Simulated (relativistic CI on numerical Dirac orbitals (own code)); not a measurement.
## Calculated levels, Br⁶⁺

These numbers are calculated, not measured: Dirac-Coulomb-Breit CI, KLI orbitals optimised for each configuration, a model potential for QED, valence Slater integrals scaled by 0.9, P86 correlation estimate, and configurations built on the next ion tied to the tabulated ionisation energy (semi-empirical) (own radial code, finite nucleus).

Configurations in the expansion (outside the closed core [Ar]): 3d¹⁰4s, 3d¹⁰4p, 3d¹⁰4d, 3d¹⁰5s, 3d¹⁰4f, 3d¹⁰5p, 3d¹⁰5d, 3d⁹4s², 3d¹⁰6s, 3d¹⁰6p, 3d¹⁰5f, 3d¹⁰5g, 3d⁹4p², 3d¹⁰6d, 3d⁸4s4p², 3d⁹4s4p, 3d¹⁰6f, 3d⁹4p4d, 3d⁸4s4d², 3d⁹4s4d, 3d⁹4p4f, 3d⁹4d². Levels of other configurations are missing.

The lowest level is 3d¹⁰4s ²S1/2, with 100 % of that term; Hund's rules for 3d¹⁰4s give ²S with J = 1/2, in agreement.

```
No.  Configuration  Term    J  E (cm⁻¹)    %  Landé g  Lifetime (s)              jj configuration (%)
  1         3d¹⁰4s    ²S  1/2         0  100    2.002                                        4s (100)
  2         3d¹⁰4p   ²P°  1/2    136598  100    0.666      2.70e-10                       4p1/2 (100)
  3         3d¹⁰4p   ²P°  3/2    143901  100    1.334      2.29e-10                       4p3/2 (100)
  4         3d¹⁰4d    ²D  3/2    333876  100    0.799      6.20e-11                       4d3/2 (100)
  5         3d¹⁰4d    ²D  5/2    334805  100    1.200      6.58e-11                       4d5/2 (100)
  6         3d¹⁰5s    ²S  1/2    412561  100    2.002      5.21e-11                          5s (100)
  7         3d¹⁰5p   ²P°  1/2    461782  100    0.666      1.56e-10                       5p1/2 (100)
  8         3d¹⁰5p   ²P°  3/2    464538  100    1.334      1.67e-10                       5p3/2 (100)
  9         3d¹⁰4f   ²F°  7/2    488951  100    1.143      7.69e-11                       4f7/2 (100)
 10         3d¹⁰4f   ²F°  5/2    488992  100    0.857      7.59e-11                       4f5/2 (100)
 11        3d⁹4s²‡    ²D  5/2    530123   97    1.199      1.45e-08                      3d5/2^5 (97)
 12        3d⁹4s²‡    ²D  3/2    538303   91    0.798      2.65e-09              3d3/2^3 3d5/2^6 (91)
 13         3d¹⁰5d    ²D  3/2    542674   93    0.799      2.45e-10                        5d3/2 (93)
 14         3d¹⁰5d    ²D  5/2    542877   99    1.200      2.44e-10                        5d5/2 (99)
 15         3d¹⁰6s    ²S  1/2    576398  100    2.002      6.71e-11                          6s (100)
 16         3d¹⁰6p   ²P°  1/2    600522  100    0.666      1.78e-10                       6p1/2 (100)
 17         3d¹⁰6p   ²P°  3/2    601893  100    1.334      1.91e-10                       6p3/2 (100)
 18         3d¹⁰5f   ²F°  7/2    611604  100    1.143      2.70e-10                       5f7/2 (100)
 19         3d¹⁰5f   ²F°  5/2    611632  100    0.857      2.65e-10                       5f5/2 (100)
 20         3d¹⁰5g    ²G  7/2    615796  100    0.889      9.40e-11                       5g7/2 (100)
 21         3d¹⁰5g    ²G  9/2    615800  100    1.111      9.40e-11                       5g9/2 (100)
 22       3d⁹4s4p‡   ⁴P°  5/2    633355   93    1.583      3.06e-07             3d5/2^5 4s 4p1/2 (68)
 23       3d⁹4s4p‡   ⁴P°  3/2    639234   86    1.652      1.03e-09             3d5/2^5 4s 4p3/2 (39)
 24       3d⁹4s4p‡   ⁴F°  5/2    640374   66    1.001      1.94e-07             3d5/2^5 4s 4p1/2 (74)
 25       3d⁹4s4p‡   ⁴F°  7/2    640409   79    1.241      7.09e-08             3d5/2^5 4s 4p1/2 (65)
 26         3d¹⁰6d    ²D  3/2    641578  100    0.799      5.42e-10                       6d3/2 (100)
 27         3d¹⁰6d    ²D  5/2    641791  100    1.200      5.66e-10                       6d5/2 (100)
 28       3d⁹4s4p‡   ⁴F°  9/2    643225  100    1.333      1.16e+00            3d5/2^5 4s 4p3/2 (100)
 29       3d⁹4s4p‡   ⁴F°  3/2    644190   93    0.463      4.97e-08     3d3/2^3 3d5/2^6 4s 4p1/2 (73)
 30       3d⁹4s4p‡   ⁴P°  1/2    644226   93    2.516      1.21e-09     3d3/2^3 3d5/2^6 4s 4p3/2 (63)
 31       3d⁹4s4p‡   ²F°  5/2    650214   67    0.960      8.25e-08     3d3/2^3 3d5/2^6 4s 4p1/2 (36)
 32       3d⁹4s4p‡   ⁴D°  7/2    652199   82    1.380      5.53e-07             3d5/2^5 4s 4p3/2 (95)
 33       3d⁹4s4p‡   ²D°  3/2    652437   52    1.033      1.58e-10             3d5/2^5 4s 4p1/2 (43)
 34       3d⁹4s4p‡   ⁴D°  5/2    653656   51    1.269      5.95e-08             3d5/2^5 4s 4p3/2 (47)
 35       3d⁹4s4p‡   ²P°  3/2    655589   67    1.263      3.77e-11     3d3/2^3 3d5/2^6 4s 4p1/2 (50)
 36       3d⁹4s4p‡   ²P°  1/2    655723   87    0.705      2.96e-11             3d5/2^5 4s 4p3/2 (72)
 37       3d⁹4s4p‡   ⁴D°  1/2    656959   87    0.113      1.76e-10     3d3/2^3 3d5/2^6 4s 4p1/2 (58)
 38       3d⁹4s4p‡   ²F°  7/2    657424   72    1.187      1.11e-07     3d3/2^3 3d5/2^6 4s 4p3/2 (94)
 39       3d⁹4s4p‡   ⁴D°  3/2    659959   46    1.051      3.87e-10     3d3/2^3 3d5/2^6 4s 4p3/2 (67)
 40       3d⁹4s4p‡   ²D°  5/2    662096   67    1.240      2.83e-08     3d3/2^3 3d5/2^6 4s 4p3/2 (77)
 41         3d¹⁰6f   ²F°  7/2    678697   99    1.143      6.17e-10                        6f7/2 (99)
 42         3d¹⁰6f   ²F°  5/2    678779  100    0.857      6.29e-10                       6f5/2 (100)
 43       3d⁹4s4p‡   ²P°  3/2    692650   95    1.318      2.94e-11             3d5/2^5 4s 4p3/2 (74)
 44       3d⁹4s4p‡   ²F°  7/2    692986   97    1.143      9.96e-11             3d5/2^5 4s 4p3/2 (72)
 45       3d⁹4s4p‡   ²D°  5/2    698249   52    1.039      9.39e-11             3d5/2^5 4s 4p3/2 (55)
 46       3d⁹4s4p‡   ²P°  1/2    700088   98    0.661      3.31e-11     3d3/2^3 3d5/2^6 4s 4p3/2 (68)
 47       3d⁹4s4p‡   ²F°  5/2    702707   52    1.017      9.45e-11     3d3/2^3 3d5/2^6 4s 4p3/2 (57)
 48       3d⁹4s4p‡   ²D°  3/2    707552   95    0.813      8.77e-11     3d3/2^3 3d5/2^6 4s 4p3/2 (68)
 49        3d⁹4p²‡    ⁴D  5/2    787832   66    1.315      1.22e-10              3d5/2^5 4p1/2^2 (53)
 50        3d⁹4p²‡    ⁴D  7/2    789415   89    1.404      1.15e-10          3d5/2^5 4p1/2 4p3/2 (81)
 51        3d⁹4p²‡    ²S  1/2    790407   63    1.670      4.91e-11          3d5/2^5 4p1/2 4p3/2 (60)
 52        3d⁹4p²‡    ⁴D  3/2    791450   53    1.180      1.32e-10          3d5/2^5 4p1/2 4p3/2 (73)
 53        3d⁹4p²‡    ²G  9/2    791655   74    1.135      5.52e-10          3d5/2^5 4p1/2 4p3/2 (80)
 54        3d⁹4p²‡    ²P  3/2    792096   57    1.255      9.99e-11          3d5/2^5 4p1/2 4p3/2 (57)
 55        3d⁹4p²‡    ⁴D  1/2    795423   90    0.166      1.02e-10  3d3/2^3 3d5/2^6 4p1/2 4p3/2 (87)
 56        3d⁹4p²‡    ²D  5/2    796515   54    1.175      2.38e-10          3d5/2^5 4p1/2 4p3/2 (64)
 57        3d⁹4p²‡    ²F  5/2    798228   46    1.049      1.13e-10          3d5/2^5 4p1/2 4p3/2 (78)
 58        3d⁹4p²‡    ²G  7/2    798388   44    1.022      2.97e-10          3d5/2^5 4p1/2 4p3/2 (61)
 59        3d⁹4p²‡    ²P  1/2    799396   65    0.915      9.54e-11  3d3/2^3 3d5/2^6 4p1/2 4p3/2 (51)
 60        3d⁹4p²‡    ⁴F  7/2    799931   53    1.126      1.53e-10  3d3/2^3 3d5/2^6 4p1/2 4p3/2 (40)
 61        3d⁹4p²‡    ⁴F  9/2    802619   89    1.309      1.12e-10              3d5/2^5 4p3/2^2 (88)
 62        3d⁹4p²‡    ⁴F  3/2    802654   64    0.558      7.84e-11      3d3/2^3 3d5/2^6 4p1/2^2 (42)
 63        3d⁹4p²‡    ²D  3/2    803947   47    0.822      7.91e-11  3d3/2^3 3d5/2^6 4p1/2 4p3/2 (38)
 64        3d⁹4p²‡    ²F  7/2    805219   77    1.140      3.55e-10              3d5/2^5 4p3/2^2 (50)
 65        3d⁹4p²‡    ⁴P  5/2    805266   55    1.366      1.08e-10  3d3/2^3 3d5/2^6 4p1/2 4p3/2 (46)
 66        3d⁹4p²‡    ²F  5/2    805741   37    1.078      1.35e-10  3d3/2^3 3d5/2^6 4p1/2 4p3/2 (71)
 67        3d⁹4p²‡    ²D  3/2    807567   74    0.925      2.25e-11  3d3/2^3 3d5/2^6 4p1/2 4p3/2 (43)
 68        3d⁹4p²‡    ²D  5/2    811640   71    1.134      2.31e-11  3d3/2^3 3d5/2^6 4p1/2 4p3/2 (57)
 69        3d⁹4p²‡    ⁴P  3/2    811753   66    1.511      6.39e-11      3d3/2^3 3d5/2^6 4p3/2^2 (58)
 70        3d⁹4p²‡    ²F  7/2    813767   67    1.147      1.18e-10      3d3/2^3 3d5/2^6 4p3/2^2 (84)
```

Energies count from the lowest computed level; ° marks odd parity; lifetimes are radiative, by E1, M1, E2, M2, E3 decay to levels of this space only. Filled j subshells are mostly left out of the jj labels. ‡ marks configurations that were not tied to measured data.

The mean weight of the leading LS term, summed over parents, in these 70 levels is 81 %, and that of the leading jj configuration (from the same eigenvectors) 76 %.

Configurations that consist of the next ion and one excited electron were tied to the tabulated ionisation energy; Rydberg ones are usually within 1,000 to 3,000 cm⁻¹ and the lowest ones within about 6,000 (9,000 in d shells), while levels on excited terms of the next ion carry the error of that term, and the other configurations can be misplaced by 10,000 cm⁻¹ or more. Rates follow the energies as ν³ (E1, M1) or ν⁵ (E2), so rates, branching and lifetimes can be off by large factors. 2 of the 2 excited levels that our extract of the measured tables holds in this range could be paired (the sources list more); they are missed by 6705 cm⁻¹ on average and 6739 at most, and levels without a partner can miss by more.

LS names give the leading component of a level, which can be under half, so a name can repeat, a term be missing and a line seem to break the LS rules.

Timing: the calculation behind this needed 2.7 s (wall time) on one thread (processor not recorded).
